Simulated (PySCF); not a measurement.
## Two-component Hartree-Fock for Sg(69+) (seaborgium, charge +69)

Start: [Kr] 4d1; 4d3/2 filled at m_j = +3/2. Calculated with PySCF 2.14 in an uncontracted even-tempered set (15 s from 14 bohr⁻², ratio 2.8; 14 p from 18 bohr⁻², ratio 2.8; 9 d from 18 bohr⁻², ratio 2.8; 3 f from 64 bohr⁻², ratio 3): generalised Hartree-Fock with the X2C-1e Hamiltonian and a Gaussian nucleus; one run each with spin-orbit coupling (SO) switched off, then screened by Boettger's factors.

```json
{"spinor shell": "1s1/2", "electrons": "2", "ε, spin-free (eV)": "-170450.0", "ε, screened SO (eV)": "-170237.5", "weight of nominal j (screened SO)": "1.000", "rms radius, screened SO (bohr)": "0.0120"}
{"spinor shell": "2s1/2", "electrons": "2", "ε, spin-free (eV)": "-37549.1", "ε, screened SO (eV)": "-37477.9", "weight of nominal j (screened SO)": "1.000", "rms radius, screened SO (bohr)": "0.0491"}
{"spinor shell": "2p1/2", "electrons": "2", "ε, spin-free (eV)": "-30391.1", "ε, screened SO (eV)": "-36465.2", "weight of nominal j (screened SO)": "1.000", "rms radius, screened SO (bohr)": "0.0404"}
{"spinor shell": "2p3/2", "electrons": "4", "ε, spin-free (eV)": "-30391.1", "ε, screened SO (eV)": "-28499.5", "weight of nominal j (screened SO)": "1.000", "rms radius, screened SO (bohr)": "0.0520"}
{"spinor shell": "3s1/2", "electrons": "2", "ε, spin-free (eV)": "-13100.5", "ε, screened SO (eV)": "-13074.8", "weight of nominal j (screened SO)": "1.000", "rms radius, screened SO (bohr)": "0.125"}
{"spinor shell": "3p1/2", "electrons": "2", "ε, spin-free (eV)": "-11127.1", "ε, screened SO (eV)": "-12624.0", "weight of nominal j (screened SO)": "1.000", "rms radius, screened SO (bohr)": "0.118"}
{"spinor shell": "3p3/2", "electrons": "4", "ε, spin-free (eV)": "-11127.1", "ε, screened SO (eV)": "-10635.6", "weight of nominal j (screened SO)": "1.000", "rms radius, screened SO (bohr)": "0.139"}
{"spinor shell": "3d3/2", "electrons": "4", "ε, spin-free (eV)": "-9769.6", "ε, screened SO (eV)": "-9982.0", "weight of nominal j (screened SO)": "1.000", "rms radius, screened SO (bohr)": "0.119"}
{"spinor shell": "3d5/2", "electrons": "6", "ε, spin-free (eV)": "-9769.6", "ε, screened SO (eV)": "-9610.6", "weight of nominal j (screened SO)": "1.000", "rms radius, screened SO (bohr)": "0.124"}
{"spinor shell": "4s1/2", "electrons": "2", "ε, spin-free (eV)": "-6180.1", "ε, screened SO (eV)": "-6171.0", "weight of nominal j (screened SO)": "1.000", "rms radius, screened SO (bohr)": "0.262"}
{"spinor shell": "4p1/2", "electrons": "2", "ε, spin-free (eV)": "-5472.1", "ε, screened SO (eV)": "-5978.6", "weight of nominal j (screened SO)": "1.000", "rms radius, screened SO (bohr)": "0.254"}
{"spinor shell": "4p3/2", "electrons": "4", "ε, spin-free (eV)": "-5472.1", "ε, screened SO (eV)": "-5302.4", "weight of nominal j (screened SO)": "1.000", "rms radius, screened SO (bohr)": "0.283"}
{"spinor shell": "4d3/2", "electrons": "1", "ε, spin-free (eV)": "-4957.0", "ε, screened SO (eV)": "-5030.5", "weight of nominal j (screened SO)": "1.000", "rms radius, screened SO (bohr)": "0.269"}
```

```csv
quantity,spin-free,screened SO
E (hartree),-36187.20030,-36429.50086
M_J,3/2,3/2
⟨J²⟩,4.123,3.750
⟨L²⟩,6.000,6.435
⟨S²⟩,0.750,1.184
```

Each row is a mean over spinors that exchange with the open shell spreads, by up to 21.220 eV (4p1/2).

Breit and QED terms are absent; they matter most for the inner s and p1/2 levels.

Densities and radii are taken from the X2C orbitals without a picture-change correction, which distorts them close to the nucleus.

Without spin-orbit coupling the j labels of p, d and f shells carry no meaning; the spin-free column gives the mean over the occupied spinors of each nl shell, and its ⟨J²⟩ belongs to a mixture of degenerate components.
